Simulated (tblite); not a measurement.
Parent: `[CH2:1]=[C:2]([F:3])[CH2:4][Si@@H:5]([CH3:6])[SiH3:7]` with C1–C2–C4–Si5 106°, C2–C4–Si5–C6 -173°, C4H11FSi2.

Computed geometry: GFN2-xTB, gas phase. One conformer each, not checked by frequencies here.

| coordinate of the parent | value |
| --- | --- |
| C1=C2 | 1.321 Å |
| C2–F3 | 1.361 Å |
| C2–C4 | 1.476 Å |
| C4–Si5 | 1.932 Å |
| Si5–C6 | 1.906 Å |
| Si5–Si7 | 2.320 Å |
| C1–C2–F3 | 118.6° |
| C1–C2–C4 | 128.7° |
| F3–C2–C4 | 112.7° |
| C2–C4–Si5 | 110.2° |
| C4–Si5–C6 | 105.9° |
| C4–Si5–Si7 | 109.2° |
| C6–Si5–Si7 | 113.2° |

Q: How does the shared frame change in `[CH2:1]=[C:2]([F:3])[CH2:4][Si@:5]([CH3:6])([SiH3:7])[O:8][CH3:9]` with C1–C2–C4–Si5 99°, C2–C4–Si5–C6 70°, C4–Si5–O8–C9 179°, C5H13FOSi2? Atoms pair as C1 = C1, C2 = C2, F3 = F3, C4 = C4, Si5 = Si5, C6 = C6, Si7 = Si7 (parent first).

A: 
```
    parent    relative  value in the relative  change
     C1=C2       C1=C2                1.321 Å   0.000
     C2–F3       C2–F3                1.362 Å  +0.001
     C2–C4       C2–C4                1.475 Å  -0.001
    C4–Si5      C4–Si5                1.922 Å  -0.010
    Si5–C6      Si5–C6                1.912 Å  +0.006
   Si5–Si7     Si5–Si7                2.320 Å   0.000
  C1–C2–F3    C1–C2–F3                 118.4°    -0.2
  C1–C2–C4    C1–C2–C4                 128.6°    -0.1
  F3–C2–C4    F3–C2–C4                 113.0°    +0.3
 C2–C4–Si5   C2–C4–Si5                 109.8°    -0.4
 C4–Si5–C6   C4–Si5–C6                 109.3°    +3.4
C4–Si5–Si7  C4–Si5–Si7                 111.7°    +2.5
C6–Si5–Si7  C6–Si5–Si7                 112.7°    -0.5
```

Of the parent's bonds, C4–Si5 changes most (-0.010 Å). Bonds of the relative outside the shared frame: Si5–O8 1.639, O8–C9 1.394 Å. Point group C1 → C1.

Run times: of two timed runs behind this (GFN2-xTB geometry optimisation; inputs of 18 to 22 atoms), the shorter needed 1.2 s of wall time and the longer 5 s, on one thread of AMD EPYC or Arm Neoverse V1. The hosts were shared, so the times are rough.
